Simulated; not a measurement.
`[SiH3]B[SiH3]` + `C[O][Zn][O][SiH3]` → `[SiH3][O][Zn][O][SiH3]` + `CB[SiH3]`  (redistribution)

Computed with an electronic-structure code on PBE0-D4/def2-TZVP structures; ΔE is electronic, products minus reactants. CBS: MP2 limit from def2 TZ/QZ plus the TZ coupled-cluster correction, frozen cores. Functionals use def2-TZVPP. B3LYP here is the variant with VWN-RPA as its local correlation; programs differ in this. Scalar relativity is left out up to krypton. One conformer a species, not always the lowest.

```json
{"species": "`[SiH3]B[SiH3]`", "B3LYP-D4 energy (Eh)": "-608.07797"}
{"species": "`C[O][Zn][O][SiH3]`", "B3LYP-D4 energy (Eh)": "-2261.29108"}
{"species": "`[SiH3][O][Zn][O][SiH3]`", "B3LYP-D4 energy (Eh)": "-2512.75124"}
{"species": "`CB[SiH3]`", "B3LYP-D4 energy (Eh)": "-356.70427"}
```

Work out ΔE.

ΔE = (-2512.75124) + (-356.70427) − (-608.07797) − (-2261.29108) = -0.08646 Eh = -2.35 eV. CCSD(T)/CBS gives -2.45 eV.

Largest T1 diagnostic among the species: 0.016.

From PBE to PBE0 (25 % exact exchange), in def2-TZVPP and without D4, ΔE moves by −0.13 eV. At CCSD(T), def2-SVP lies +0.18 eV from the extrapolated value and def2-TZVPP +0.03 eV.

Wall-clock times of runs on species here: PBE0-D4/def2-TZVP vibrational analysis (4 runs), 61 s to 2.7 min each. They ran on 2 threads of AMD EPYC 7R13 or Intel Xeon Platinum 8375C (where recorded), plus one NVIDIA H100 GPU for 2 of the runs. Some shared hosts and GPUs; development build.
